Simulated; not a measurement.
Species: U III. Configuration: [Rn] 5f3 7s1 (not the ground configuration).

Calculated with a radial shooting solver on a logarithmic mesh with Libxc functionals: Dirac Kohn-Sham, PBE, spin-unpolarised, spherical densities, point nucleus; open shells are shared between the two j in proportion to 2j + 1.

Energy parts (hartree):
part                       energy
total                 -28082.2051
kinetic                34467.0447
electron-nucleus      -72495.5316
Hartree                10424.5516
exchange-correlation    -478.2698

Orbitals (lengths in bohr, moments of r in powers of bohr):
orbital     occ.  eigenvalue (hartree)      <r>      <r^2>
1s1/2          2             -4257.406  0.01364  0.0002613
2s1/2          2             -795.5029  0.05649   0.003852
2p1/2          2             -766.8695  0.04576   0.002656
2p3/2          4             -626.1251  0.05599   0.003822
3s1/2          2             -201.1913   0.1471    0.02492
3p1/2          2             -188.2272   0.1382    0.02240
3p3/2          4             -155.7963   0.1566    0.02853
3d3/2          4             -135.3635   0.1351    0.02141
3d5/2          6             -128.7883   0.1405    0.02304
4s1/2          2             -51.65845   0.3199     0.1157
4p1/2          2             -45.82674   0.3183     0.1155
4p3/2          4             -37.37252   0.3548     0.1430
4d3/2          4             -28.11339   0.3516     0.1425
4d5/2          6             -26.55964   0.3626     0.1513
4f5/2          6             -14.39462   0.3521     0.1453
4f7/2          8             -13.98991   0.3575     0.1496
5s1/2          2             -11.88380   0.6677     0.4984
5p1/2          2              -9.62515   0.6950     0.5425
5p3/2          4              -7.62780   0.7741     0.6726
5d3/2          4              -4.33173   0.8683     0.8565
5d5/2          6              -4.03585   0.8965     0.9130
6s1/2          2              -2.28687    1.471      2.414
6p1/2          2              -1.63309    1.640      3.015
6p3/2          4              -1.30082    1.863      3.893
5f5/2    1.28571              -0.66745    1.421      2.474
5f7/2    1.71429              -0.63585    1.460      2.618
7s1/2          1              -0.57563    3.484      13.50

The highest occupied level is 7s1/2 at -15.664 eV. Summed over all electrons, <r^2> = 66.32 bohr^2, which gives a Langevin (diamagnetic) susceptibility term of -52.5 x 10^-6 cm^3/mol. The density falls to 0.001 e/bohr^3 at r = 4.41 bohr.

Timing: the calculation behind this took 0.32 s (wall time) on one thread (processor not recorded).
